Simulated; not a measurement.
Values are calculated unless marked as measured or tabulated.
Correlation energies from several functionals, in hartree. Species: Si3+ [Ne] 3s1; Rg [Rn] 5f14 6d10 7s1; Re [Xe] 4f14 5d5 6s2; Zn+ [Ar] 3d10 4s1; Cn [Rn] 5f14 6d10 7s2. Code: a radial shooting solver on a logarithmic mesh with Libxc functionals. Model: non-relativistic Kohn-Sham, LDA (Slater exchange, Perdew-Wang correlation), spin-polarised, spherical densities, point nucleus. Every spin shell is full or empty, so the densities are truly spherical. Functionals are evaluated on that one density, not self-consistently.

| functional | Si3+ | Rg | Re | Zn+ | Cn |
|---|---|---|---|---|---|
| PW92 | -0.90792 | -12.087 | -7.6682 | -2.6069 | -12.205 |
| Wigner | -0.54708 | -6.0215 | -3.9498 | -1.5244 | -6.0873 |
| PBE | -0.39987 | -7.3482 | -4.4745 | -1.3749 | -7.4196 |
| PBEsol | -0.47396 | -8.1624 | -5.0208 | -1.5758 | -8.2423 |
| PW91 | -0.44505 | -7.8476 | -4.8061 | -1.4938 | -7.9240 |
| AM05 | -0.81925 | -11.469 | -7.2160 | -2.4018 | -11.581 |
| OP (B88) | -0.44268 | -6.1185 | -3.9002 | -1.3489 | -6.1751 |
| TPSS | -0.40134 | -7.3415 | -4.4719 | -1.3770 | -7.4146 |
| r2SCAN | -0.40217 | -7.4024 | -4.5570 | -1.3998 | -7.4781 |
| B95 | -0.48015 | -9.1893 | -5.5429 | -1.6465 | -9.2866 |
| Tao-Mo | -0.36216 | -7.2203 | -4.3698 | -1.3111 | -7.2912 |

Cost: 5 timed runs behind this needed 0.12 to 0.36 s of wall time each (median 0.29 s), on one thread of AMD EPYC 7R43. The hosts were shared, so the times are rough.
